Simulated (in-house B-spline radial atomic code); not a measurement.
Spin-orbit splittings of orbital energies (j = l + 1/2 less j = l - 1/2) and ratios of mean radii (lower j over upper j) along the 62-electron series, configuration [Kr] 4d10 4f14 5s2. Computed with a B-spline radial code for spherical atoms: Dirac-Hartree-Fock, average of the configuration, finite nuclei.

For ions that NIST doesn't list, the configuration is carried over from the isoelectronic series.

```csv
ion,Z,splitting of 4f (eV),radius ratio of 4f,splitting of 4d (eV),radius ratio of 4d,splitting of 3p (eV),radius ratio of 3p
Np31+,93,12.689,0.98584,47.925,0.97112,947.54,0.88068
Pu32+,94,13.586,0.9856,50.834,0.97062,1002.4,0.87758
Am33+,95,14.527,0.98535,53.875,0.9701,1060.12,0.8744
Cm34+,96,15.514,0.98509,57.053,0.96958,1120.87,0.87115
Bk35+,97,16.549,0.98483,60.373,0.96904,1184.71,0.86783
Cf36+,98,17.632,0.98456,63.839,0.9685,1251.84,0.86443
Es37+,99,18.766,0.98428,67.454,0.96795,1322.43,0.86096
Fm38+,100,19.951,0.984,71.224,0.96739,1396.66,0.85741
Md39+,101,21.19,0.98371,75.152,0.96682,1474.75,0.85378
No40+,102,22.484,0.98342,79.244,0.96624,1556.88,0.85006
Lr41+,103,23.834,0.98312,83.505,0.96565,1643.24,0.84625
Rf42+,104,25.241,0.98282,87.938,0.96505,1734.13,0.84235
```

**Question.** With what power of Z does the column «splitting of 3p (eV)» change over this range?

**Answer.** A fit of the logarithm of its size against log Z from Z = 93 to 104 has slope 5.41. An unscreened hydrogenic electron would give 4 at low Z; screening and relativity both raise the apparent power.

Cost: 12 timed runs behind this needed 0.64 to 1.5 s of wall time each (median 0.83 s), on one thread (processor not recorded).
